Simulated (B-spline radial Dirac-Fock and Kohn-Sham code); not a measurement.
**Electron momentum distribution of Rn⁺: Compton profiles**

System: the Rn⁺ ion in the configuration [Xe] 4f14 5d10 6s2 6p5.

Method: the impulse approximation on Dirac-Fock orbitals of the configuration average with a finite nucleus. Computed with a radial B-spline solver. pz is in atomic units of momentum; subshell profiles are per electron, for a selection of subshells; open shells are spread over both j values by their weights.

| pz | J total | J 2s1/2 | J 4f5/2 | J 4f7/2 | J 6p3/2 |
| --- | --- | --- | --- | --- | --- |
| 0 | 10.95 | 0.0294 | 0.0543 | 0.0550 | 0.591 |
| 0.1 | 10.91 | 0.0294 | 0.0543 | 0.0550 | 0.591 |
| 0.2 | 10.77 | 0.0294 | 0.0543 | 0.0550 | 0.586 |
| 0.3 | 10.51 | 0.0294 | 0.0543 | 0.0550 | 0.569 |
| 0.4 | 10.14 | 0.0294 | 0.0543 | 0.0550 | 0.534 |
| 0.5 | 9.662 | 0.0294 | 0.0543 | 0.0550 | 0.478 |
| 0.6 | 9.123 | 0.0294 | 0.0543 | 0.0550 | 0.407 |
| 0.8 | 8.046 | 0.0293 | 0.0543 | 0.0550 | 0.255 |
| 1 | 7.181 | 0.0293 | 0.0543 | 0.0550 | 0.135 |
| 1.2 | 6.580 | 0.0293 | 0.0543 | 0.0550 | 0.0651 |
| 1.4 | 6.157 | 0.0292 | 0.0543 | 0.0550 | 0.0328 |
| 1.6 | 5.813 | 0.0291 | 0.0543 | 0.0550 | 0.0217 |
| 1.8 | 5.486 | 0.0291 | 0.0543 | 0.0550 | 0.0194 |
| 2 | 5.153 | 0.0290 | 0.0543 | 0.0550 | 0.0192 |
| 2.5 | 4.331 | 0.0288 | 0.0542 | 0.0549 | 0.0161 |
| 3 | 3.647 | 0.0285 | 0.0539 | 0.0545 | 0.00962 |
| 4 | 2.838 | 0.0278 | 0.0521 | 0.0527 | 0.00236 |
| 5 | 2.406 | 0.0269 | 0.0484 | 0.0488 | 0.00147 |
| 7 | 1.705 | 0.0247 | 0.0365 | 0.0364 | 0.000972 |
| 10 | 0.9804 | 0.0206 | 0.0186 | 0.0182 | 0.000174 |
| 15 | 0.4835 | 0.0135 | 0.00461 | 0.00440 | 0.000113 |
| 20 | 0.2741 | 0.00770 | 0.00109 | 0.00102 | 3.43e-05 |
| 30 | 0.1083 | 0.00199 | 7.54e-05 | 6.78e-05 | 8.97e-06 |
| 40 | 0.05133 | 0.000795 | 7.66e-06 | 6.59e-06 | 6.92e-06 |
| 60 | 0.01665 | 0.000683 | < 1e-6 | < 1e-6 | 1.69e-06 |
| 100 | 0.003742 | 0.000282 | < 1e-6 | < 1e-6 | < 1e-6 |

J(0) = 10.95. The 6p3/2 subshell gives the largest part, 18 %.

Mean momentum ⟨p⟩ by subshell (a.u.): 1s1/2 98.3, 2s1/2 35.0, 2p1/2 45.7, 2p3/2 38.2, 3s1/2 17.5, 3p1/2 20.9, 3p3/2 18.6, 3d3/2 22.4, 3d5/2 21.7, 4s1/2 9.24, 4p1/2 10.4, 4p3/2 9.46, 4d3/2 10.6, 4d5/2 10.3, 4f5/2 11.0, 4f7/2 10.9, 5s1/2 4.31, 5p1/2 4.60, 5p3/2 4.16, 5d3/2 4.05, 5d5/2 3.91, 6s1/2 1.59, 6p1/2 1.58, 6p3/2 1.37.
